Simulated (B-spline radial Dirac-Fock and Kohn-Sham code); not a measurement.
Core-level shifts of astatine with charge state

These are calculated numbers from a radial B-spline solver; the model is multi-electron Dirac-Fock with separately optimised hole states, Breit and Lamb-shift corrections added in first order. Each ion is free and in its tabulated ground configuration. No correlation.

Reference: At⁷³⁺, [Ne] 3s2, with K (1s) 102735.1 eV. Shifts from it, in eV (a dash: the subshell is empty, belongs to an open shell averaged over j, or its hole state is left out as unreliable):

| ion | configuration | K (1s) |
| --- | --- | --- |
| At⁷⁴⁺ | [Ne] 3s1 | – |
| At⁷⁵⁺ | [He] 2s2 2p6 | ? |
| At⁷⁶⁺ | [He] 2s2 2p5 | +1067.0 |
| At⁷⁷⁺ | [He] 2s2 2p4 | +1654.3 |
| At⁷⁸⁺ | [He] 2s2 2p3 | +2247.3 |
| At⁷⁹⁺ | [He] 2s2 2p2 | +2845.9 |
| At⁸⁰⁺ | [He] 2s2 2p1 | +3450.3 |
| At⁸¹⁺ | [He] 2s2 | +4060.3 |
| At⁸³⁺ | 1s2 | +5188.5 |
| At⁸⁴⁺ | 1s1 | +7151.4 |

Problem. Give the missing shifts for At⁷⁵⁺.

Solution. K (1s) +485.4 (eV).
